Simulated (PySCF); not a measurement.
Geometry (Å), X unknown:
```
atom      x      y      z
  X1   0.06   0.03  -0.83
  C2  -0.04  -0.05   1.38
  H3  -1.08  -0.21   1.72
  H4   0.32   0.89   1.82
  H5   0.57  -0.87   1.77
  C6   1.99  -0.01  -0.99
  O7   3.13  -0.07  -0.80
  C8  -0.90   1.70  -1.05
  O9  -1.50   2.68  -0.89
 C10  -0.93  -1.61  -1.12
 O11  -1.54  -2.58  -0.97
```

Total charge -1, multiplicity 1, PBE0-D3(BJ)/def2-SVP geometry.

GIAO shieldings of the other atoms, PBE0, x2c-TZVPall-2c with free s on X and pcSseg-1 elsewhere, two-component X2C with screened spin–orbit coupling, gas phase (PySCF).

```tsv
atoms	spin-free (ppm)	with spin–orbit (ppm)
O7/O9/O11	-103.4	-101.1
C2	201.3	210.3
C6/C8/C10	-44.7	-37.6
H3/H4/H5	31.92	31.84
```

The difference holds spin–orbit coupling.

What is X, and roughly what is its own shielding with spin–orbit coupling?

Answers

X is palladium (Pd); σ = 1162 ppm at X1. The compound is SMILES [CH3][Pd-](<-[C-]#[O+])(<-[C-]#[O+])<-[C-]#[O+], [C4H3O3Pd]-.

Timing: of two timed runs behind this (inputs of 11 atoms), the shorter took 64 s of wall time and the longer 3.9 min, on one thread of Intel Xeon Platinum 8488C. The hosts were shared with other jobs.
